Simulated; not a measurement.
All-electron atom: Pu in [Hg] 5f6 6p5 7s2 7p1 (not the ground configuration).

Method: scalar-relativistic Kohn-Sham, BLYP, spin-polarised, spherical densities, point nucleus; open shells are filled with parallel spins first (spin-orbit coupling, left out, can overturn this in heavy ions); computed with a radial shooting solver on a logarithmic mesh with Libxc functionals.

Energy parts (hartree):
part                       energy
total                 -29571.7336
kinetic                35166.4057
electron-nucleus      -75205.3160
Hartree                10959.3360
exchange-correlation    -492.1592

Orbitals (lengths in bohr, moments of r in powers of bohr; r(max) is where P^2 peaks; r(90%) holds 90 % of the orbital's charge):
orbital  occ.  eigenvalue (hartree)   <1/r>  r(90%)    r(max)
1s up       1             -4499.034   128.1  0.0245  0.007795
1s down     1             -4499.033   128.1  0.0245  0.007795
2s up       1             -848.2318   30.17  0.0867   0.04666
2s down     1             -848.2305   30.17  0.0867   0.04666
2p up       3             -698.6308   24.83  0.0851   0.04016
2p down     3             -698.6291   24.83  0.0851   0.04016
3s up       1             -215.7123   11.09   0.210    0.1323
3s down     1             -215.6897   11.09   0.210    0.1323
3p up       3             -174.4365   9.597   0.221    0.1357
3p down     3             -174.4128   9.598   0.221    0.1357
3d up       5             -139.9772   8.882   0.208    0.1110
3d down     5             -139.9586   8.883   0.208    0.1110
4s up       1             -55.71886   4.846   0.442    0.2942
4s down     1             -55.70290   4.845   0.442    0.2942
4p up       3             -42.25801   4.233   0.482    0.3157
4p down     3             -42.24441   4.233   0.482    0.3157
4d up       5             -29.17672   3.824   0.512    0.3185
4d down     5             -29.16181   3.824   0.511    0.3186
4f up       7             -15.46080   3.483   0.526    0.2755
4f down     7             -15.43809   3.483   0.526    0.2756
5s up       1             -12.58254   2.198   0.902    0.6083
5s down     1             -12.50835   2.205   0.900    0.6075
5p up       3              -8.38824   1.887    1.03    0.6777
5p down     3              -8.29179   1.894    1.02    0.6763
5d up       5              -4.10004   1.568    1.23    0.7640
5d down     5              -3.98049   1.576    1.22    0.7614
5f up       6              -0.27733  0.9956    2.17    0.9931
5f down     0              -0.14930  0.9694    2.35    0.9890
6s up       1              -2.01809  0.9394    1.99     1.290
6s down     1              -1.88071  0.9316    2.02     1.291
6p up       3              -1.01319  0.7442    2.50     1.545
6p down     2              -0.90258  0.7264    2.57     1.559
6d up       0              -0.15383  0.4465    4.49     2.231
6d down     0              -0.10696  0.4082    4.98     2.378
7s up       1              -0.21263  0.3381    5.41     3.215
7s down     1              -0.18680  0.3273    5.60     3.301
7p up       1              -0.07097  0.2288    8.07     4.540
7p down     0              -0.05497  0.2159    8.72     4.744

The highest occupied level is 7p up at -1.931 eV. The configuration is held as typed, so some empty levels lie below it. The density falls to 0.001 e/bohr^3 at r = 5.57 bohr.

Timing: the run behind this took 0.54 s of wall time on one thread of Arm Neoverse N1. The host was shared with other jobs.
